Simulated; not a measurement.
Bk65+, 32 electrons, occupied as [Ar] 3d10 4s2 4p2 (the NIST ground configuration).

Method: scalar-relativistic Kohn-Sham, r2SCAN, spin-polarised, spherical densities, finite nucleus; open shells are filled with parallel spins first (spin-orbit coupling, left out, can overturn this in heavy ions); meta-GGA in the generalised Kohn-Sham scheme; Fermi nuclear charge, rms radius 5.82 fm (estimated from 0.836 A^(1/3) + 0.57 fm); computed with a radial shooting solver on a logarithmic mesh with Libxc functionals.

Energy parts (hartree):
| part | energy |
|---|---|
| total | -28326.1623 |
| kinetic | 34759.8147 |
| electron-nucleus | -67120.2963 |
| Hartree | 4389.8060 |
| exchange-correlation | -355.4868 |

Orbitals (lengths in bohr, moments of r in powers of bohr; <r^-3> diverges for s and p1/2):
orbital,occ.,eigenvalue (hartree),<r>,<r^2>,<1/r>,<r^-3>
1s up,1,-5010.903,0.01260,0.0002247,135.3,-
1s down,1,-5010.710,0.01260,0.0002247,135.3,-
2s up,1,-1079.023,0.05274,0.003319,32.01,-
2s down,1,-1078.973,0.05274,0.003319,32.01,-
2p up,3,-907.0905,0.04987,0.003052,25.91,60000
2p down,3,-906.9738,0.04987,0.003052,25.91,59990
3s up,1,-382.0229,0.1342,0.02061,11.96,-
3s down,1,-381.9189,0.1342,0.02061,11.95,-
3p up,3,-334.0771,0.1386,0.02228,10.27,15570
3p down,3,-333.9513,0.1386,0.02227,10.27,15560
3d up,5,-297.3943,0.1258,0.01838,9.454,1651
3d down,5,-297.2591,0.1258,0.01836,9.455,1652
4s up,1,-187.5821,0.2655,0.07936,5.830,-
4s down,1,-186.7313,0.2653,0.07925,5.842,-
4p up,2,-169.5782,0.2784,0.08783,5.208,5572
4p down,0,-168.7137,0.2782,0.08772,5.215,5591
4d up,0,-154.8320,0.2743,0.08609,4.852,593.7
4d down,0,-154.0368,0.2737,0.08572,4.866,598.3
5s up,0,-110.1925,0.4424,0.2194,3.476,-
5s down,0,-108.8832,0.4372,0.2149,3.548,-

The highest occupied level is 4p up at -4614.5 eV. Spin moment in Bohr magnetons: 2. The electron density at the nucleus is 1.056e+07 e/bohr^3 (large components only).

Timing: the calculation behind this took 0.21 s of wall time on one thread (processor not recorded).
